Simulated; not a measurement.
`[OH][Zn][O][SiH3]` + H–F → `[F][Zn][O][SiH3]` + H₂O at 600 K and 1 bar (ligand exchange at a Zn–O bond).

Calculated with an electronic-structure code (gas phase, PBE0-D4/def2-TZVP geometries, no zero-point term in ΔE). CBS: MP2 limit from def2 TZ/QZ plus the TZ coupled-cluster correction, frozen cores. This one scheme is used for every species. Scalar relativity is left out up to krypton. Each species was taken in one conformer, which may not be the lowest.

```csv
species,CCSD(T)/CBS energy (Eh),H − E (kJ/mol),S (J/(mol·K))
`[OH][Zn][O][SiH3]`,-2220.29116,167.3,453.3
H–F,-100.39570,42.3,194.0
`[F][Zn][O][SiH3]`,-2244.31866,132.6,421.5
H₂O,-76.37941,76.8,212.8
```

H − E and S are ideal-gas, rigid-rotor, harmonic terms from PBE0-D4/def2-TZVP, for one conformer and one mirror image of each species. 1 Eh = 2625.50 kJ/mol, R = 8.31446 J/(mol·K).

**Question.** By hand: ΔE, ΔH, ΔS and ΔG.

**Answer.** ΔE = (-2244.31866) + (-76.37941) − (-2220.29116) − (-100.39570) = -0.01121 Eh = -29.4 kJ/mol. Δ(H − E) = 132.6 + 76.8 − 167.3 − 42.3 = -0.2, so ΔH = -29.6 kJ/mol. ΔS = 421.5 + 212.8 − 453.3 − 194.0 = -13.0 J/(mol·K). ΔG = -29.6 − 600 × (-13.0)/1000 = -21.8 kJ/mol.

**Question.** By hand: the equilibrium constant, and the temperature at which ΔG would vanish if ΔH and ΔS stayed fixed.

**Answer.** log₁₀ K = −ΔG/(RT ln 10) = 1.9. ΔG = 0 at ΔH/ΔS = 2277 K, though so small a ΔS makes that figure unsure.

The number of gas molecules stays the same, so ΔS is small and ΔH decides. A doubt of 5 kJ/mol in ΔE shifts log₁₀ K by 0.4 here. Other conformers and mirror images would add mixing entropy, several J/(mol·K) or more a flexible species. Modes under 60 cm⁻¹, often nearly free rotors, make the harmonic entropy too high. These are equilibria of isolated gas molecules and say nothing of rates. Largest T1 diagnostic: 0.017 (customary marks: 0.02 for closed shells, 0.045 for open ones).

Wall-clock times of runs on species here (2 to 8 atoms): PBE0-D4/def2-TZVP relaxation (4 runs), 0.76 to 67 s each; PBE0-D4/def2-TZVP vibrational analysis (4 runs), 0.8 to 75 s each. They ran on 2 to 4 threads of Arm Neoverse V2 (where recorded). Some hosts were shared with other jobs. The program was a development build.
